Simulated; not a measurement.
Lr17+, 86 electrons, occupied as [Hg] 5f6.

Calculated with a radial shooting solver on a logarithmic mesh with Libxc functionals: Dirac Kohn-Sham, PBE, spin-unpolarised, spherical densities, point nucleus; open shells are shared between the two j in proportion to 2j + 1.

Energy parts (hartree):
part                       energy
total                 -37693.2156
kinetic                50162.6453
electron-nucleus      -99912.2542
Hartree                12637.1630
exchange-correlation    -580.7697

Orbitals (lengths in bohr, moments of r in powers of bohr; r(max) is where P^2 peaks):
| orbital | occ. | eigenvalue (hartree) | <1/r> | <r> | r(max) |
|---|---|---|---|---|---|
| 1s1/2 | 2 | -5667.100 | 154.8 | 0.01138 | 0.006450 |
| 2s1/2 | 2 | -1117.702 | 40.21 | 0.04689 | 0.04032 |
| 2p1/2 | 2 | -1080.972 | 39.97 | 0.03730 | 0.02769 |
| 2p3/2 | 4 | -829.3777 | 26.01 | 0.04918 | 0.03820 |
| 3s1/2 | 2 | -301.6204 | 14.34 | 0.1231 | 0.1148 |
| 3p1/2 | 2 | -285.1328 | 14.19 | 0.1149 | 0.1056 |
| 3p3/2 | 4 | -225.4416 | 10.48 | 0.1361 | 0.1261 |
| 3d3/2 | 4 | -200.9593 | 10.38 | 0.1165 | 0.09608 |
| 3d5/2 | 6 | -189.8073 | 9.735 | 0.1225 | 0.1013 |
| 4s1/2 | 2 | -91.20504 | 6.138 | 0.2648 | 0.2544 |
| 4p1/2 | 2 | -83.58050 | 6.008 | 0.2616 | 0.2496 |
| 4p3/2 | 4 | -67.11890 | 4.740 | 0.3014 | 0.2880 |
| 4d3/2 | 4 | -55.53179 | 4.570 | 0.2941 | 0.2743 |
| 4d5/2 | 6 | -52.66824 | 4.342 | 0.3053 | 0.2847 |
| 4f5/2 | 6 | -37.42316 | 4.115 | 0.2863 | 0.2359 |
| 4f7/2 | 8 | -36.61100 | 4.029 | 0.2915 | 0.2404 |
| 5s1/2 | 2 | -31.05729 | 2.824 | 0.5301 | 0.5127 |
| 5p1/2 | 2 | -27.84206 | 2.710 | 0.5432 | 0.5216 |
| 5p3/2 | 4 | -23.31761 | 2.235 | 0.6191 | 0.5945 |
| 5d3/2 | 4 | -18.64161 | 2.049 | 0.6585 | 0.6208 |
| 5d5/2 | 6 | -17.93947 | 1.964 | 0.6805 | 0.6418 |
| 5f5/2 | 2.57143 | -12.41803 | 1.659 | 0.7751 | 0.7016 |
| 5f7/2 | 3.42857 | -12.26612 | 1.631 | 0.7861 | 0.7121 |
| 6s1/2 | 2 | -13.67485 | 1.392 | 1.010 | 0.9888 |
| 6p1/2 | 0 | -12.41764 | 1.317 | 1.058 | 1.033 |
| 6p3/2 | 0 | -11.07943 | 1.142 | 1.179 | 1.160 |
| 7s1/2 | 0 | -7.83172 | 0.8238 | 1.686 | 1.731 |

The highest occupied level is 5f7/2 at -333.78 eV. The configuration is held as typed, so some empty levels lie below it. The density falls to 0.001 e/bohr^3 at r = 2.02 bohr. Summed over all electrons, <r^2> = 18.00 bohr^2, which gives a Langevin (diamagnetic) susceptibility term of -14.3 x 10^-6 cm^3/mol. For comparison, the ionisation energy in NIST's Atomic Spectra Database is 374 eV (theoretical). In exact Kohn-Sham theory the highest level is minus the ionisation energy, but local and semilocal functionals leave it too shallow, through self-interaction and a potential that decays too fast; potentials with the right tail come closer.

Beside tabulated values, note that spin-unpolarised runs miss the spin-polarisation part of the exchange energy of open shells.

Run time: the run behind this took 0.19 s on one thread (processor not recorded).
